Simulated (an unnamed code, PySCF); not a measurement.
Molecule: NO, net charge -1, triplet state. SMILES: [N][O-]
Geometry: optimised at B3LYP-D3(BJ)/def2-TZVP (unnamed code).

Property: vertical ionisation energy (to the doublet state of charge +0; each state is the SCF solution reached for its spin; the UHF <S^2> is 1.13 for the doublet (pure: 0.75); for the doublet T1 is 0.083), in eV. Frozen core in correlated methods unless marked; unrestricted references for open shells; no spin-orbit coupling. No relativistic terms. Rows without aug- sets lack part of the diffuse shells that anions need, so they hang on the basis. Basis-set limits of correlation are two-point, X^-3; Hartree-Fock from the larger set.

| level | program | vertical ionisation energy (eV) |
|---|---|---|
| SVWN5/def2-TZVPD | unnamed code | 0.73 |
| PBE/def2-TZVPD | unnamed code | 0.51 |
| r2SCAN/def2-TZVPD | unnamed code | 0.71 |
| B3LYP/def2-TZVPD | unnamed code | 0.78 |
| PBE0/def2-TZVPD | unnamed code | 0.73 |
| CAM-B3LYP/def2-TZVPD | unnamed code | 0.88 |
| wB97M-V/def2-TZVPD | unnamed code | 0.62 |
| wB97X-V/def2-TZVPD | unnamed code | 0.66 |
| CCSD/aug-cc-pVDZ | unnamed code | 0.44 |
| CCSD/def2-SVPD | unnamed code | 0.31 |
| CCSD/def2-TZVPPD | unnamed code | 0.44 |
| CCSD/aug-cc-pVQZ | unnamed code | 0.63 |
| CCSD/def2-QZVPPD | unnamed code | 0.55 |
| CCSD/CBS(aug-cc-pVTZ,aug-cc-pVQZ) | unnamed code | 0.66 |
| CCSD/CBS(def2-TZVPPD,def2-QZVPPD) | unnamed code | 0.62 |
| CCSD(T)/def2-SVPD | unnamed code | 0.20 |
| CCSD(T)/def2-TZVPPD | unnamed code | 0.33 |
| CCSD(T)/aug-cc-pVQZ | unnamed code | 0.53 |
| CCSD(T)/def2-QZVPPD | unnamed code | 0.44 |
| CCSD(T)/CBS(def2-TZVPPD,def2-QZVPPD) | unnamed code | 0.51 |
| CCSD(T)/CBS(aug-cc-pVTZ,aug-cc-pVQZ) | unnamed code | 0.57 |

For comparison, minus the highest occupied orbital energy (PySCF): -3.86 eV at TPSS/def2-TZVPD, 2.54 eV at HF/def2-TZVPD, -2.18 eV at PW6B95/def2-TZVPD.
